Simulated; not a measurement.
Species: Sb III. Configuration: [Kr] 4d10 5s2 5p0.75 4f0.25 (fractional occupations, a model configuration). Calculated with a radial shooting solver on a logarithmic mesh with Libxc functionals: Dirac Kohn-Sham, revPBE, spin-unpolarised, spherical densities, point nucleus; open shells fill j = l - 1/2 first.

Spin-orbit splittings of the eigenvalues, e(l+1/2) - e(l-1/2), with zeta = 2 splitting/(2l+1) and mean radii in bohr:

shell,occ.,splitting (eV),zeta (eV),<r> j=l-1/2,<r> j=l+1/2
2p,6,251.8,167.9,0.1033,0.1087
3p,6,46.47,30.98,0.3208,0.3321
3d,10,9.657,3.863,0.3033,0.3069
4p,6,8.579,5.720,0.8323,0.8612
4d,10,1.251,0.5003,1.017,1.029
4f,0.25,0.001091,0.0003117,5.809,5.812
5p,0.75,0.8961,0.5974,2.422,2.505

The calculation behind this took 0.16 s on one thread (processor not recorded).
